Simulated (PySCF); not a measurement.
Run record: geometry optimisation, `O1C(C[Si@H]1C=O)=S`.

Computed with PBE0-D3(BJ)/def2-SVP geometry optimisation, gas phase (PySCF 2.14.0). Start geometry: GFN2-xTB. A driver script takes a list of jobs; this job's settings line and coordinates (Å) are shown.

Command:
```bash
OMP_NUM_THREADS=1 python probes_run.py task.json out
```

Input:
```
{"job": {"xc": "PBE0", "basis": "def2-SVP", "d3": "d3bj", "grid": 1, "shake": 0.01, "kind": "geom"}, "charge": 0, "multiplicity": 1}
O     -3.131950    -0.411950    -0.368460
C     -2.110690    -0.382780     0.213480
Si    -0.563480     0.528410    -0.429820
C      1.124810    -0.464170    -0.558310
C      1.469660     0.339800     0.638570
S      2.818350     0.406040     1.509150
O      0.378540     1.088760     0.898430
H     -1.998860    -0.909700     1.180100
H     -0.768630     1.608160    -1.353320
H      1.737400    -0.289000    -1.398870
H      1.082970    -1.539400    -0.346620
```

Problem. What does the run print?

Solution. 
```
step   0  E = -953.86705558  max force = 0.048092
step   1  E = -953.87484170  max force = 0.008668
step   2  E = -953.87513272  max force = 0.003685
step   3  E = -953.87524738  max force = 0.002348
step   4  E = -953.87529901  max force = 0.000911
step   5  E = -953.87533651  max force = 0.000533
step   6  E = -953.87536501  max force = 0.000929
step   7  E = -953.87538589  max force = 0.001014
step   8  E = -953.87541771  max force = 0.001148
step   9  E = -953.87544942  max force = 0.000626
step  10  E = -953.87546330  max force = 0.000630
step  11  E = -953.87546655  max force = 0.000381
optimisation converged
```

Energies in Eh; «max force» is the largest Cartesian gradient component in Eh/bohr.

Problem. How much energy does the optimisation release, in kJ/mol?

Solution. E(step 0) − E(last step) = 0.008411 Eh, which is 22.1 kJ/mol.

Problem. Give the first gradient maximum in eV/Å.

Solution. With 1 Eh/bohr = 51.422 eV/Å, 2.473 eV/Å.

In short: final energy -953.87547 Eh after 11 steps; dipole 2.17 D.

Problem. Where do the atoms end?

Solution. 0.134 Å rms from the input after alignment:
```
atom  x, y, z in Å
O1    -2.9785   -0.7120    0.0082
C2    -2.0368   -0.4626    0.7196
Si3   -0.5699    0.5513    0.0129
C4     1.0457   -0.3690   -0.2699
C5     1.5141    0.4388    0.9393
S6     2.9305    0.4246    1.7108
O7     0.4467    1.2100    1.2602
H8    -1.9905   -0.8528    1.7730
H9    -1.0506    1.5669   -0.9554
H10    1.6125   -0.1222   -1.1799
H11    1.0949   -1.4558   -0.1137
```

Problem. Estimate the wall time. Hardware: one thread of an Arm Neoverse V1, shared host with 32 logical CPUs at a one-minute load of 34. And the peak memory of the process?

Solution. About 85 s, with 0.53 GiB resident at the peak, the Python interpreter and its libraries included.
Labels such as C1 count atoms from 1, the log's own numbers from 0.
